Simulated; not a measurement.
The same ligand exchange along the group B, Al, Ga.

Isolated molecules relaxed with PBE0-D4/def2-TZVP; ΔE leaves out vibrations. CBS: MP2 limit from def2 TZ/QZ plus the TZ coupled-cluster correction, frozen cores. This one scheme is used for every species. For Ga outer-core shells are correlated without core-valence functions, which leaves a few kJ/mol of doubt a bond. Scalar relativity is left out up to krypton. Each species was taken in one conformer, which may not be the lowest.

(1) Order these by ΔE at CCSD(T)/CBS, lowest first. (Best estimate.)
A. `CC[NH][AlH2]` + `C=N` → `C=[N][AlH2]` + `CCN`
B. `BNCC` + `C=N` → `BN=C` + `CCN`
C. `CC[NH][GaH2]` + `C=N` → `C=[N][GaH2]` + `CCN`

Largest T1 diagnostic: 0.017, for `C=[N][GaH2]`.

## Answers

(1) A (+21.3 kJ/mol), C (+32.1 kJ/mol), B (+40.6 kJ/mol).

Wall-clock times of runs on species here: PBE0-D4/def2-TZVP vibrational analysis (8 runs), 11 s to 5.7 min each. They ran on 2 to 4 threads of various Arm Neoverse and Intel Xeon processors (where recorded). Some shared hosts; development build.
